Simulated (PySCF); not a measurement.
Electronic structure of At(3+) (astatine, charge +3) at the UHF level

Configuration: [Xe] 4f14 5d10 6s2 6p2, high-spin 3P determinant. Computed with PySCF 2.14 in aug-cc-pwCVTZ-DK3 with one added diffuse shell each of s, d, f type (12s10p9d6f1g, 138 functions), with scalar relativity by spin-free X2C-1e.

| Property | Result |
| --- | --- |
| Total energy | -22862.681073 hartree |
| One-electron energy | -31124.2142 hartree |
| Hartree (Coulomb) energy | 8676.2626 hartree |
| Exchange energy | -414.7295 hartree |
| ⟨S²⟩ | 2.0058 |
| ⟨L²⟩ | 2.014 |
| Sum of ⟨r⟩ | 42.66 bohr |
| Sum of ⟨r²⟩ | 46.93 bohr² |
| Traceless quadrupole moment −½Σ⟨3z² − r²⟩ along its main axis | 2.31 e·bohr² |
| Langevin diamagnetic susceptibility | -37.2 ×10⁻⁶ cm³/mol |

```
shell  electrons  mean orbital energy (eV)  spread (eV)  rms radius, mean of both spins (bohr)
 1s α          1                  -96258.4            0                                 0.0172
 1s β          1                  -96258.3            0                                 0.0172
 2s α          1                  -17639.8            0                                 0.0694
 2s β          1                  -17639.7            0                                 0.0694
 2p α          3                  -15097.6        0.031                                 0.0644
 2p β          3                  -15097.5        0.076                                 0.0644
 3s α          1                   -4403.7            0                                  0.177
 3s β          1                   -4403.6            0                                  0.177
 3p α          3                   -3668.1        0.012                                  0.181
 3p β          3                   -3668.0        0.172                                  0.181
 3d α          5                   -2908.3        0.101                                  0.165
 3d β          5                   -2908.3        0.149                                  0.165
 4s α          1                   -1102.1            0                                  0.385
 4s β          1                   -1101.9            0                                  0.385
 4p α          3                   -855.92        0.054                                  0.412
 4p β          3                   -855.71        0.333                                  0.412
 4d α          5                   -567.13        0.221                                  0.435
 4d β          5                   -567.03        0.324                                  0.435
 4f α          7                   -253.85        0.272                                  0.453
 4f β          7                   -253.77        0.351                                  0.453
 5s α          1                   -243.16            0                                  0.842
 5s β          1                   -242.66            0                                  0.842
 5p α          3                   -169.11        0.057                                  0.951
 5p β          3                   -168.64        0.728                                  0.951
 5d α          5                   -79.882        0.465                                   1.19
 5d β          5                   -79.426        0.883                                   1.19
 6s α          1                   -54.358            0                                   1.99
 6s β          1                   -49.324            0                                   1.99
 6p α          2                   -37.629            0                                   2.39
```

Spin-orbit coupling is strong in this species (close to jj coupling), so the high-spin LS determinant is a model state, not a physical level.

Densities and radii are taken from the X2C orbitals without a picture-change correction, which distorts them close to the nucleus.

Spin-orbit constants ζ (cm⁻¹) from the X2C one-electron operator on these orbitals: bare nucleus, nucleus screened by l(l+1)(2l+1)/3 electrons, and screened by the Breit-Pauli mean field of the electrons.

| shell | bare | screened nucleus | mean field |
| --- | --- | --- | --- |
| 2p | 12780000 | 12480000 | n/a |
| 3p | 2913000 | 2844000 | n/a |
| 3d | 443600 | 391400 | n/a |
| 4p | 724000 | 707000 | n/a |
| 4d | 99550 | 87840 | n/a |
| 4f | 21880 | 14670 | n/a |
| 5p | 138800 | 135500 | n/a |
| 5d | 14000 | 12360 | n/a |
| 6p | 19120 | 18670 | n/a |

To first order the Landé constant is A = 9335 cm⁻¹, so the lowest level has J = 0 and lies 2.31 eV below the centre of the term. This holds in LS coupling only, and this species is close to jj coupling.
